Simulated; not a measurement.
Results of a calculation; reference values are marked as such.
All-electron atom: the iron ion Fe18+ in [He] 2s2 2p3.5 3s0.5 (fractional occupations, a model configuration). Level of theory: scalar-relativistic Kohn-Sham, LDA (Slater exchange, Perdew-Wang correlation), spin-unpolarised, spherical densities, point nucleus (a radial shooting solver on a logarithmic mesh with Libxc functionals).

Local quantities along the radius. ELF = 1/(1 + alpha^2) is the electron localisation function; alpha = (tau - tau_W)/tau_unif compares the Pauli kinetic energy density with that of the uniform gas; -r V(r) is the screened charge that the Kohn-Sham potential presents (atomic units). tau is taken from the large components.

r (bohr)    ELF     alpha  -r V(r)
0.001936  1.000  0.009541    25.88
0.002461  1.000  0.009629    25.85
0.003129  1.000  0.009876    25.80
0.003977  1.000   0.01031    25.75
0.005016  1.000   0.01097    25.68
0.006377  1.000   0.01199    25.60
0.008106  1.000   0.01350    25.49
0.01031   1.000   0.01578    25.35
0.0131    1.000   0.01931    25.17
0.01665   0.999   0.02507    24.95
0.021     0.999   0.03458    24.70
0.0267    0.997   0.05283    24.38
0.03394   0.992   0.09044    24.01
0.04315   0.970    0.1770    23.58
0.05485   0.864    0.3965    23.09
0.06973   0.529    0.9445    22.55
0.08794   0.235     1.806    21.99
0.1118    0.215     1.909    21.39
0.1421    0.462     1.079    20.78
0.1807    0.753    0.5727    20.20
0.2297    0.850    0.4196    19.66
0.292     0.805    0.4914    19.23
0.3712    0.424     1.166    18.88
0.4681    0.061     3.920    18.64
0.595     0.061     3.939    18.50
0.7564    0.458     1.088    18.42
0.9616    0.933    0.2684    18.31
1.222     0.993   0.08330    18.18
1.554     0.999   0.03327    18.08

On this mesh the ELF has minima near r = 0.099, 0.53 bohr, which separate the shells, and maxima near 0.23 (0.85).

Cost: the run behind this took 0.08 s on one thread (processor not recorded).
